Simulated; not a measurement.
Gas-phase electronic energies from the program, PBE0-D4/def2-TZVP geometries. CBS: MP2 limit from def2 TZ/QZ plus the TZ coupled-cluster correction, frozen cores. DFT in def2-TZVPP. B3LYP here is the variant with VWN-RPA as its local correlation; programs differ in this. HSE06 is defined as in plane-wave codes. Elements past krypton have def2 core potentials. For I, Sn outer-core shells are correlated without core-valence functions, which leaves a few kJ/mol of doubt a bond. One conformer a species, not always the lowest.

Reaction (redistribution): `CBI` + `O=C[O][SnH3]` → `CBOC=O` + `[SnH3][I]`

| level | ΔE (kJ/mol) | difference from CCSD(T)/CBS |
| --- | --- | --- |
| LDA (SPW92) | -94.8 | 2.7 |
| PBE-D4 | -89.8 | 7.7 |
| revPBE-D4 | -85.1 | 12.4 |
| BLYP-D4 | -93.2 | 4.3 |
| r2SCAN-D4 | -94.2 | 3.3 |
| PBE0-D4 | -100.9 | -3.4 |
| r2SCANh-D4 | -98.2 | -0.7 |
| r2SCAN0-D4 | -103.7 | -6.2 |
| HSE06-D4 | -101.3 | -3.8 |
| BHLYP-D4 | -114.3 | -16.8 |
| CAM-B3LYP-D4 | -107.2 | -9.7 |
| ωB97X-V | -100.2 | -2.7 |
| ωB97M-V | -102.6 | -5.1 |
| B2PLYP | -100.6 | -3.1 |
| PBE-QIDH | -100.7 | -3.2 |
| PBE | -92.3 | 5.2 |
| revPBE | -92.2 | 5.3 |
| BLYP | -99.5 | -2.0 |
| r2SCAN | -94.6 | 2.9 |
| PBE0 | -103.0 | -5.5 |
| B3LYP | -107.4 | -9.9 |
| r2SCANh | -98.7 | -1.2 |
| r2SCAN0 | -104.3 | -6.8 |
| BHLYP | -116.9 | -19.4 |
| CAM-B3LYP | -109.4 | -11.9 |
| LC-ωPBE | -102.9 | -5.4 |
| RPA@PBE/def2-TZVPP | -84.8 | 12.7 |
| HF/def2-SVP | -137.9 | -40.4 |
| MP2/def2-SVP | -108.1 | -10.6 |
| CCSD(T)/def2-SVP | -110.0 | -12.5 |
| MP2/def2-TZVPP | -91.5 | 6.0 |
| SCS-MP2/def2-TZVPP | -94.6 | 2.9 |
| CCSD/def2-TZVPP | -99.7 | -2.2 |
| CCSD(T)/def2-TZVPP | -92.7 | 4.8 |
| HF/def2-QZVPP | -128.2 | -30.7 |
| MP2/def2-QZVPP | -94.3 | 3.2 |
| SCS-MP2/def2-QZVPP | -97.5 | 0.0 |
| HF/CBS(def2) | -128.2 | -30.7 |
| MP2/CBS(def2) | -96.2 | 1.3 |
| CCSD/CBS(def2) | -104.4 | -6.9 |
| CCSD(T)/CBS | -97.5 | 0 |

Task: What do rigid-rotor, harmonic-oscillator terms from PBE0-D4/def2-TZVP frequencies (298.15 K, 1 bar) make of the CCSD(T)/CBS value? (An estimate is asked.)

Result: the program gave: ΔZPE = +2.9 kJ/mol, ΔH = -94.4 kJ/mol, ΔS = -10 J/(mol·K), ΔG = -91.3 kJ/mol.

Largest T1 diagnostic among the species: 0.017.

From BLYP to BHLYP (50 % exact exchange), in def2-TZVPP and without D4, ΔE moves by −17.4 kJ/mol. In def2-TZVPP, CCSD(T) changes the Hartree–Fock value by +35.3 kJ/mol (the triples alone add +7.0 kJ/mol) and MP2 changes it by +36.6 kJ/mol. The D4 term adds +4.5 kJ/mol with B3LYP and +2.1 kJ/mol with PBE0; it sums over pairs of atoms, weighted by their polarisabilities, and B3LYP, whose exchange is more repulsive, gets the larger term.

CCSD(T)/CBS has its own doubt, a few kJ/mol and more with outer-core shells, so smaller differences from it don't rank the levels.

Wall times of runs on species here (5 to 10 atoms): revPBE-D4/def2-TZVPP single point (4 runs), 0.8 to 2.7 s each; BHLYP-D4/def2-TZVPP single point (4 runs), 1.5 to 4 s each; B3LYP-D4/def2-TZVPP single point (4 runs), 1.4 to 6 s each; CCSD(T)/def2-SVP single point (4 runs), 1.3 to 6.5 s each; wB97M-V/def2-TZVPP single point (4 runs), 4.8 to 16 s each; PBE0-D4/def2-TZVP vibrational analysis (4 runs), 27 s to 2.4 min each. They ran on 2 to 4 threads of Arm Neoverse V1 or Intel Xeon Platinum 8488C (where recorded). Some hosts were shared, and the program was a development build.
